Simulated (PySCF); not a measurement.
Ga, charge -1, singlet (a state made from the parent by changing its charge) (in this run its highest filled SCF level lies above zero, so its values depend strongly on the basis, on diffuse functions most of all); B3LYP/cc-pVDZ run with PySCF.

PySCF was given this input:
```python
from pyscf import gto, scf, dft

mol = gto.M(
    atom='''
Ga    0.00000000    0.00000000    0.00000000
''',
    basis='cc-pvdz',
    charge=-1,
    verbose=4,
)

mf = dft.RKS(mol)
mf.xc = 'b3lyp'
mf.kernel()
mf.analyze()
```

What the program printed (banner, timings and long lists left out):

```
PySCF version 2.14.0

[INPUT] verbose = 4
[INPUT] num. atoms = 1
[INPUT] num. electrons = 32
[INPUT] charge = -1
[INPUT] spin (= nelec alpha-beta = 2S) = 0
[INPUT] symmetry False subgroup None
[INPUT] Mole.unit = angstrom
[INPUT] Symbol           X                Y                Z      unit          X                Y                Z       unit  Magmom
[INPUT]  1 Ga     0.000000000000   0.000000000000   0.000000000000 AA    0.000000000000   0.000000000000   0.000000000000 Bohr   0.0

nuclear repulsion = 0
number of shells = 6
number of NR pGTOs = 77
number of NR cGTOs = 27
basis = cc-pvdz
ecp = {}

******** <class 'pyscf.dft.rks.RKS'> ********
method = RKS
initial guess = minao
damping factor = 0
level_shift factor = 0
DIIS = <class 'pyscf.scf.diis.CDIIS'>
diis_start_cycle = 1
diis_space = 8
diis_damp = 0
SCF conv_tol = 1e-09
SCF conv_tol_grad = None
SCF max_cycles = 50
direct_scf = True
direct_scf_tol = 1e-13
XC library pyscf.dft.libxc version 7.1.2
    S. Lehtola, C. Steigemann, M. J. T. Oliveira, and M. A. L. Marques,  SoftwareX 7, 1–5 (2018)
XC functionals = b3lyp
    P. J. Stephens, F. J. Devlin, C. F. Chabalowski, and M. J. Frisch,  J. Phys. Chem. 98, 11623 (1994)
radial grids:
    Treutler-Ahlrichs [JCP 102, 346 (1995); DOI:10.1063/1.469408] (M4) radial grids

becke partition: Becke, JCP 88, 2547 (1988); DOI:10.1063/1.454033
pruning grids: <function nwchem_prune>
grids dens level: 3
symmetrized grids: False
atomic radii adjust function: <function treutler_atomic_radii_adjust>
small_rho_cutoff = 0
Set gradient conv threshold to 3.16228e-05
Initial guess from minao.
tot grids = 20904
init E= -1924.30085350495

WARN: HOMO -0.0706238102415151 == LUMO -0.0706238102415144

cycle= 1 E= -1924.78584451994  delta_E= -0.485  |g|= 0.112  |ddm|= 1.17
  HOMO = 0.135461069056933  LUMO = 0.158382629693895  gap/eV = 0.62373
cycle= 2 E= -1924.7952157689  delta_E= -0.00937  |g|= 0.048  |ddm|= 0.587
  HOMO = 0.113358249240997  LUMO = 0.136830668028491  gap/eV = 0.63872
cycle= 3 E= -1924.79660839902  delta_E= -0.00139  |g|= 0.0174  |ddm|= 0.185
  HOMO = 0.113852689241152  LUMO = 0.137662513913176  gap/eV = 0.64790
cycle= 4 E= -1924.79668290828  delta_E= -7.45e-05  |g|= 0.000282  |ddm|= 0.0208
  HOMO = 0.113679548083514  LUMO = 0.137612652033517  gap/eV = 0.65125
cycle= 5 E= -1924.79668297248  delta_E= -6.42e-08  |g|= 2.71e-05  |ddm|= 0.00136
  HOMO = 0.113673525440223  LUMO = 0.137603489011512  gap/eV = 0.65117
cycle= 6 E= -1924.79668297315  delta_E= -6.69e-10  |g|= 9.7e-07  |ddm|= 0.000156
  HOMO = 0.11367364974812  LUMO = 0.137603703869201  gap/eV = 0.65117
Extra cycle  E= -1924.79668297317  delta_E= -1.34e-11  |g|= 8.03e-07  |ddm|= 2.23e-05
converged SCF energy = -1924.79668297317
**** SCF Summaries ****
Total Energy =                       -1924.796682973167208
Nuclear Repulsion Energy =               0.000000000000000
One-electron Energy =                -2690.324056066499907
Two-electron Energy =                  765.527373093332812
Two-electron Coulomb Energy =          840.696441007627413
DFT Exchange-Correlation Energy =      -75.169067914294644
HOMO-LUMO gap [eV] =                     0.651169940168224
**** MO energy ****
MO #1   energy= -372.360480031297  occ= 2
MO #2   energy= -45.7200708363854  occ= 2
MO #3   energy= -40.4740356517991  occ= 2
MO #4   energy= -40.4740356506202  occ= 2
MO #5   energy= -40.4711770082065  occ= 2
MO #6   energy= -5.26795223175002  occ= 2
MO #7   energy= -3.55304058927126  occ= 2
MO #8   energy= -3.55304058464717  occ= 2
MO #9   energy= -3.54008669627325  occ= 2
MO #10  energy= -0.601571713518102 occ= 2
MO #11  energy= -0.601571713513459 occ= 2
MO #12  energy= -0.590038805514434 occ= 2
MO #13  energy= -0.590038801674714 occ= 2
MO #14  energy= -0.586216468142089 occ= 2
MO #15  energy= -0.108440171941402 occ= 2
MO #16  energy= 0.11367364974812   occ= 2
MO #17  energy= 0.137603703869201  occ= 0
MO #18  energy= 0.137606468871055  occ= 0
MO #19  energy= 0.37696572227084   occ= 0
MO #20  energy= 0.44200911993696   occ= 0
MO #21  energy= 0.442013697542962  occ= 0
MO #22  energy= 0.459089151745193  occ= 0
MO #23  energy= 0.554557803363552  occ= 0
MO #24  energy= 0.554557828632444  occ= 0
 ** Mulliken pop on meta-lowdin orthogonal AOs  **
 ** Mulliken pop  **
pop of  0 Ga 1s           2.00000
pop of  0 Ga 2s           1.99998
pop of  0 Ga 3s           1.99966
pop of  0 Ga 4s           1.99465
pop of  0 Ga 5s           0.00498
pop of  0 Ga 2px          2.00000
pop of  0 Ga 2py          2.00000
pop of  0 Ga 2pz          2.00000
pop of  0 Ga 3px          1.99990
pop of  0 Ga 3py          1.99997
pop of  0 Ga 3pz          1.99990
pop of  0 Ga 4px          0.00295
pop of  0 Ga 4py          1.75822
pop of  0 Ga 4pz          0.14629
pop of  0 Ga 5px          0.00016
pop of  0 Ga 5py          0.08549
pop of  0 Ga 5pz          0.00713
pop of  0 Ga 3dxy         1.99958
pop of  0 Ga 3dyz         1.99958
pop of  0 Ga 3dz^2        1.99953
pop of  0 Ga 3dxz         1.99950
pop of  0 Ga 3dx2-y2      1.99956
pop of  0 Ga 4dxy         0.00042
pop of  0 Ga 4dyz         0.00058
pop of  0 Ga 4dz^2        0.00058
pop of  0 Ga 4dxz         0.00050
pop of  0 Ga 4dx2-y2      0.00091
 ** Mulliken atomic charges  **
charge of    0Ga =     -1.00000

WARN: System has nonzero charge -1; the dipole moment is origin-dependent.
Location of origin: [0. 0. 0.]

Dipole moment(X, Y, Z, Debye):  0.00000,  0.00000,  0.00000
```
